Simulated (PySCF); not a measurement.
**Core binding energy against partial charge**

Cu(CNMe)(CN), C3H3CuN2 (singlet state).
Geometry (PBE0-D3(BJ)/def2-SVP, Å), atoms numbered from 1 in this order:
```
atom  x, y, z in Å
Cu1    0.022   -0.001   -2.084
C2     0.019   -0.006   -0.235
N3     0.016   -0.009    0.928
C4     0.010   -0.014    2.335
H5    -1.026   -0.037    2.702
H6     0.506    0.892    2.712
H7     0.545   -0.900    2.706
C8     0.022    0.002   -3.962
N9     0.020    0.003   -5.127
```

Binding energies: PySCF 2.14.0, delta-SCF UKS SCAN, pcX-2 on the ionised atom (unc-x2c-TZVPall on a metal), pcseg-1 elsewhere, spin-free X2C. Charges: PBE0/pcSseg-1 (pcSseg-2 on Cu) ground-state density, for the ionised atom.

| atom | environment | C 1s (eV) | Mulliken (e) | IAO (e) | Hirshfeld (e) | ESP (e) |
| --- | --- | --- | --- | --- | --- | --- |
| C8 | carbon bonded to Cu and N | 289.82 | -0.125 | -0.384 | -0.202 | -0.097 |
| C2 | carbon bonded to Cu and N | 293.32 | +0.295 | -0.108 | +0.004 | -0.169 |
| C4 | carbon bonded to N and 3 H | 294.24 | -0.066 | -0.314 | -0.013 | -0.427 |

How well does each charge scheme correlate with the binding energies over these sites?

Hirshfeld: r = 0.96, slope 19.7 eV per e; IAO: r = 0.54, slope 8.8 eV per e; Mulliken: r = 0.44, slope 4.5 eV per e; ESP: r = -0.80, slope -10.8 eV per e. Hirshfeld charges have the highest r, on only 3 points.

The point-charge model writes a binding energy as kq + V + constant, with V the potential of the other atoms' charges at the site. What does it give with the IAO charges?

V = Σ 14.40 eV Å × q/r over all other atoms: +0.79 eV at C8, +2.37 eV at C2, +6.77 eV at C4. Fitting binding energy − V to q gives k = 9.2 eV per e and leaves an rms residual of 0.93 eV, against 1.60 eV for the fit on q alone. The model has no term for differences in relaxation between sites.

Isolated species at its PBE0-D3(BJ)/def2-SVP geometry, gas phase. Metal 2p energies of this one-determinant scheme are less reliable than its 1s energies.

Cost: of two timed runs behind this (inputs of 9 atoms), the shorter took 50 s of wall time and the longer 87 s, on one thread of Arm Neoverse N1. Of these: PBE0/pcSseg-1 Cu:pcSseg-2 NMR shielding, 50 s. The hosts were shared with other jobs.
